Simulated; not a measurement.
An input meant for ZnF2 (charge 0, singlet).

```yaml
crystal:
  periodic: [false, false, false]
  atoms:
    - {symbol: Zn, position_ang: [-0.000844, -0.000488, -0.000014]}
    - {symbol: F, position_ang: [-0.017379, -0.021816, 1.744498]}
    - {symbol: F, position_ang: [0.018223, 0.022294, -1.744484]}
basis:
  gaussian: {orbitals: def2-SVPD}
hamiltonian: {xc: {name: M06-2X}, dispersion: d4}
scf: {lower_state_search: off}
output: {forces: true}
```

```sh
$ dft run in.yaml --threads 4 --pin off --events-out ev --progress --plain --max-ram 3916MiB
```

Output, abridged:

```
Error: YAML parse error: error: line 9 column 19: hamiltonian.xc: no functional is named "M06-2X"; the names, which are not case-sensitive, are SVWN5, SPW92, PBE, PBE0, PBEsol, revPBE, revPBE0, RPBE, rPW86-PBE, HSE06, wPBEh, LC-wPBE, HISS, HF, BLYP, B3LYP, B3LYP5, BHLYP, CAM-B3LYP, r2SCAN, r2SCANh, r2SCAN0, r2SCAN50, B97, wB97, wB97X, wB97X-V, B97M-V, wB97M-V, B2PLYP, B2GP-PLYP, PBE0-DH, PBE-QIDH
 7 | basis:
 8 |   gaussian: {orbitals: def2-SVPD}
 9 | hamiltonian: {xc: {name: M06-2X}, dispersion: d4}
10 | scf: {lower_state_search: off}
11 | output: {forces: true}
```

Problem. What is wrong with this run?

Solution. The method's name isn't one that the program takes here. The input was rejected before any iteration.

Time and hardware: the run behind this (3 atoms in its input) lasted 0.05 s of wall time on 4 threads of Arm Neoverse V2. The host was shared, and the program was a development build.
